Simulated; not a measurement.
Reactions of `CC(C)CCC(C)(C)C`.

Gas-phase electronic energies from the program, PBE0-D4/def2-TZVP geometries. CCSD(T)/CBS adds triple-zeta CCSD(T) − MP2 to the extrapolated MP2 energy (def2 sets, frozen cores). This one scheme is used for every species. DFT in def2-TZVPP. B3LYP here is the variant with VWN-RPA as its local correlation; programs differ in this. Triplets are unrestricted, without spin–orbit coupling. def2 core potentials past Kr. For In, Se, Sn outer-core shells are correlated without core-valence functions, which leaves a few kJ/mol of doubt a bond. Scalar relativity is left out up to krypton. One conformer a species, not always the lowest.

```
                                                                        reaction  B3LYP-D4 (eV)  CCSD(T)/CBS(def2) (eV)
                               `CC(C)CCC(C)(C)C` + H–F → `CC(C)(C)F` + `CCC(C)C`          -0.03                    0.19
                                 `CC(C)CCC(C)(C)C` + H₂O → `CC(C)CCO` + `CC(C)C`           0.39                    0.58
                        `CC(C)CCC(C)(C)C` → `CC(C)CC(C)(C)C` + `[CH2]` (triplet)           4.52                    4.62
                     `CC(C)CCC(C)(C)C` + `N=C(O)O` → `CN=C(O)O` + `CC(C)CCC(C)C`           0.28                    0.37
`CC(C)CCC(C)(C)C` + `[NH2][In]([F])[F]` → `CC(C)(C)[NH][In]([F])[F]` + `CCC(C)C`           0.10                    0.13
      `CC(C)CCC(C)(C)C` + `[Cl][SnH2][SeH]` → `C[Se][SnH2][Cl]` + `CCCCC(C)(C)C`           0.05                    0.09
                          `CC(C)CCC(C)(C)C` → `CCCCC(C)(C)C` + `[CH2]` (triplet)           4.45                    4.56
                                 `CC(C)CCC(C)(C)C` + H₂ → `CCC(C)(C)C` + propane          -0.64                   -0.55
                                   `CC(C)CCC(C)(C)C` + H₂ → `CC(C)CCC(C)C` + CH₄          -0.71                   -0.62
                                                 `CC(C)CCC(C)(C)C` → `CCCCCCCCC`           0.15                    0.23
```

Largest T1 diagnostic: 0.016, for `[NH2][In]([F])[F]`.

Wall-clock times of runs on species here (2 to 29 atoms): PBE0-D4/def2-TZVPP single point (22 runs), 0.05 to 21 s each on 2 to 6 threads, plus one NVIDIA H100 GPU for 9 of the runs; PBE0-D4/def2-TZVP vibrational analysis (12 runs), 0.15 s to 2.9 min each on 2 to 4 threads. They ran on various AMD EPYC, Arm Neoverse and Intel Xeon processors (where recorded). Some hosts and some GPUs were shared, and the program was a development build.
